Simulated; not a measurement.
Consider the redistribution: `CO[SiH2]S[SiH2]Cl` + `C=[N][GeH3]` → `C=N[SiH2]Cl` + `CO[SiH2][S][GeH3]`.

Calculated with an electronic-structure code (gas phase, PBE0-D4/def2-TZVP geometries, no zero-point term in ΔE). CCSD(T)/CBS adds triple-zeta CCSD(T) − MP2 to the extrapolated MP2 energy (def2 sets, frozen cores). Functionals use def2-TZVPP. B3LYP here is the variant with VWN-RPA as its local correlation; programs differ in this. For Ge outer-core shells are correlated without core-valence functions, which leaves a few kJ/mol of doubt a bond. Scalar relativity is left out up to krypton. One conformer a species, not always the lowest.

(1) Is it downhill or uphill in electronic energy at CCSD(T)/CBS, and by how much? (An estimate is asked.)

(2) What do these levels give: PBE-D4, B3LYP-D4, ωB97X-V, PBE, r2SCAN, PBE0, B3LYP, HF/def2-TZVPP, CCSD(T)/def2-TZVPP, MP2/def2-QZVPP, SCS-MP2/def2-QZVPP, MP2/CBS(def2)? (Estimate.)

Largest T1 diagnostic among the species: 0.013.

## Answers

(1) Computed: Downhill: ΔE = -35.6 kJ/mol.

(2) The calculation gave: PBE-D4 -32.9, B3LYP-D4 -36.8, ωB97X-V -36.1, PBE -36.8, r2SCAN -38.3, PBE0 -39.5, B3LYP -43.0, HF/def2-TZVPP -49.4, CCSD(T)/def2-TZVPP -35.3, MP2/def2-QZVPP -34.7, SCS-MP2/def2-QZVPP -36.2, MP2/CBS(def2) -34.8 kJ/mol.

The D4 term adds +6.1 kJ/mol with B3LYP and +3.6 kJ/mol with PBE0; it sums over pairs of atoms, weighted by their polarisabilities, and B3LYP, whose exchange is more repulsive, gets the larger term. In def2-TZVPP, CCSD(T) changes the Hartree–Fock value by +14.0 kJ/mol (the triples alone add +2.4 kJ/mol) and MP2 changes it by +14.9 kJ/mol.

Wall times of runs on species here (8 to 13 atoms): PBE0-D4/def2-TZVPP single point (4 runs), 2.4 to 3.5 s each on 2 threads, plus one NVIDIA H100 GPU for 2 of the runs; PBE0-D4/def2-TZVP vibrational analysis (2 runs), 1.8 to 2 min each on 2 threads. They ran on various AMD EPYC, Arm Neoverse and Intel Xeon processors. The hosts and some GPUs were shared with other jobs. The program was a development build.
